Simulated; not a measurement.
Reactions of C2H6ClFSn (`C[CH2][SnH]([F])[Cl]`).

Isolated molecules relaxed with PBE0-D4/def2-TZVP; ΔE leaves out vibrations. CBS: MP2 limit from def2 TZ/QZ plus the TZ coupled-cluster correction, frozen cores. This one scheme is used for every species. Functionals use def2-TZVPP. def2 core potentials past Kr. For Sn, Te outer-core shells are correlated without core-valence functions, which leaves a few kJ/mol of doubt a bond. Each species was taken in one conformer, which may not be the lowest.

| reaction | B2PLYP (eV) | CCSD(T)/CBS(def2) (eV) |
| --- | --- | --- |
| `C[CH2][SnH]([F])[Cl]` + H₂S → `[F][SnH]([SH])[Cl]` + `CC` | -0.75 | -0.69 |
| `C[CH2][SnH]([F])[Cl]` + `ClC[TeH]` → `[F][SnH]([Cl])[Cl]` + `CCC[TeH]` | -1.32 | -1.31 |
| `C[CH2][SnH]([F])[Cl]` + CH₃SH → `C[S][SnH]([F])[Cl]` + `CC` | -0.77 | -0.74 |
| `C[CH2][SnH]([F])[Cl]` + CH₃OH → `O[CH2][SnH]([F])[Cl]` + `CC` | 0.11 | 0.17 |
| `C[CH2][SnH]([F])[Cl]` + HCl → `[F][SnH]([Cl])[Cl]` + `CC` | -0.99 | -0.91 |

Largest T1 diagnostic: 0.013, for `[F][SnH]([SH])[Cl]`.

Wall times of runs on species here (2 to 12 atoms): PBE0-D4/def2-TZVPP single point (12 runs), 0.2 to 5.5 s each; PBE0-D4/def2-TZVP vibrational analysis (9 runs), 1.5 s to 2.5 min each. They ran on 2 to 4 threads of various AMD EPYC, Arm Neoverse and Intel Xeon processors (where recorded). Some hosts were shared, and the program was a development build.
